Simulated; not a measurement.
Two structures of C₃H₁₁Al, closed shell, reached by relaxing down either side of one saddle point (PBE0-D4/def2-TZVP). Energies are electronic, without zero-point energy. Computed with an electronic-structure code (basis: def2-TZVPP and def2-QZVPP); correlated methods freeze the cores. Extrapolation: Hartree–Fock as exp(−7.88 √X), correlation as X^−2.97. First:

```
15
angstrom
Al 0.6137 -0.4211 -0.7059
H 1.8233 0.4190 -1.3231
C 0.9711 -1.5996 0.8152
C -1.0949 -0.4438 -1.6601
H 0.6054 1.7885 0.3225
C -0.2353 1.7891 1.0257
H 1.4682 -2.5147 0.4719
H 0.0627 -1.9080 1.3405
H 1.6441 -1.1360 1.5426
H -1.0335 -1.1172 -2.5235
H -1.9260 -0.7938 -1.0413
H -1.3563 0.5425 -2.0549
H -0.9331 2.5672 0.7207
H -0.7649 0.8342 1.0486
H 0.1556 1.9936 2.0211
```

Second:

```xyz
15
angstrom
Al -0.1620 -0.0998 0.0889
H 1.7377 0.6646 -1.1415
C 0.9381 -1.5328 0.8519
C -1.1103 -0.3930 -1.6025
H 1.5834 1.2752 -0.7293
C -0.5427 1.5057 1.1521
H 1.4214 -2.1496 0.0883
H 0.3117 -2.2089 1.4467
H 1.7147 -1.1554 1.5237
H -0.5627 -1.0459 -2.2888
H -2.0738 -0.8812 -1.4115
H -1.3325 0.5404 -2.1281
H -0.7894 2.3766 0.5377
H -1.4134 1.3222 1.7937
H 0.2798 1.7818 1.8186
```

Task: Which bonds change from the first to the second?

Result: C₂H₇Al ([CH3][AlH][CH3]) + CH₄ → C₃H₉Al ([CH3][Al]([CH3])[CH3]) + H₂; bonds formed: Al1–C6, H2–H5; bonds broken: Al1–H2, H5–C6.

Task: Give the saddle point's structure and its height above each. (To be estimated.)

Result: By the calculation: 34.56 kcal/mol above the first and 27.96 kcal/mol above the second (CCSD(T) at an estimated basis limit (MP2 extrapolated from triple and quadruple zeta, plus CCSD(T) − MP2 in triple zeta)).
Al1  (0.208, -0.197, -0.265)
H2  (1.466, 0.900, -0.805)
C3  (0.994, -1.570, 0.875)
C4  (-1.131, -0.388, -1.670)
H5  (0.835, 1.332, -0.078)
C6  (-0.245, 1.535, 0.917)
H7  (1.450, -2.374, 0.291)
H8  (0.234, -2.030, 1.516)
H9  (1.767, -1.157, 1.529)
H10  (-0.824, -1.111, -2.431)
H11  (-2.083, -0.739, -1.259)
H12  (-1.322, 0.563, -2.176)
H13  (-0.671, 2.425, 0.451)
H14  (-1.085, 0.984, 1.364)
H15  (0.407, 1.828, 1.742)
(Å)

No T1 diagnostic of these runs exceeds 0.010. The start structure is not quite a true minimum (one mode of 42i cm⁻¹).

Labels in which every atom is bracketed show which atoms are joined, not bond orders.

For scale, one of the runs: CCSD(T)/def2-TZVPP, 289 basis functions, launched by `dft run in.yaml --threads 8 --pin off --events-out ev --progress --plain --max-ram 19148MiB`. Time: 46 s of wall clock on 8 CPU threads of an Intel Xeon Platinum 8375C; the host was shared. Peak host memory: 8.8 GiB.
